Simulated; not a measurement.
Reactions of C2H7ClGe, SMILES `[CH3][GeH]([CH3])[Cl]`.

Computed with an electronic-structure code on PBE0-D4/def2-TZVP structures; ΔE is electronic, products minus reactants. CCSD(T)/CBS is the MP2 limit (def2-TZVPP, def2-QZVPP) plus CCSD(T) − MP2 in def2-TZVPP, frozen cores. This one scheme is used for every species, atoms too. Open shells (•) are unrestricted, without spin–orbit coupling. Spin–orbit coupling would lower the free atoms: a little for Cl. Bonds to Ge, Se are less sure, by a few kJ/mol each and by 10 to 20 or more in all where they break to atoms, as the def2 sets lack core-valence functions. Scalar relativity is left out up to krypton. Each species was taken in one conformer, which may not be the lowest.

**Question.** Order these by ΔE at CCSD(T)/CBS, lowest first. (Estimate.)
A. `[CH3][GeH]([CH3])[Cl]` + H₂ → `[CH3][GeH2][CH3]` + HCl
B. `[CH3][GeH]([CH3])[Cl]` → `[CH3][Ge][Cl]` + CH₄
C. `[CH3][GeH]([CH3])[Cl]` → `CC` + `[Cl][GeH]`
D. `[CH3][GeH]([CH3])[Cl]` + `[BH2][GeH2][SiH3]` → `[CH3][GeH]([CH3])[SiH3]` + `[BH2][GeH2][Cl]`
E. `[CH3][GeH]([CH3])[Cl]` + CH₃SH → `C[S][GeH]([CH3])[Cl]` + CH₄
F. `[CH3][GeH]([CH3])[Cl]` + `FC1[SiH2]S1` → `C[Si@H]1S[C@H]1F` + `[CH3][GeH2][Cl]`
G. `[CH3][GeH]([CH3])[Cl]` + `O=C[SeH]` → `[CH3][GeH2][Cl]` + `CC(=O)[SeH]`
H. `[CH3][GeH]([CH3])[Cl]` → Cl• + `[CH3][GeH][CH3]`•

**Answer.** E (-0.60 eV), F (-0.12 eV), G (+0.09 eV), D (+0.29 eV), A (+0.73 eV), B (+1.00 eV), C (+1.60 eV), H (+4.62 eV).

Largest T1 diagnostic: 0.015, for `O=C[SeH]`.

Wall-clock times of runs on species here (2 to 14 atoms): PBE0-D4/def2-TZVPP single point (19 runs), 0.05 to 5.5 s each on 2 to 4 threads, plus one NVIDIA H100 GPU for 2 of the runs; PBE0-D4/def2-TZVP vibrational analysis (17 runs), 0.15 s to 4.2 min each on 2 to 4 threads, plus one NVIDIA H100 GPU for one of the runs. They ran on various AMD EPYC, Arm Neoverse and Intel Xeon processors (where recorded). Some hosts and some GPUs were shared with other jobs. The program was a development build.
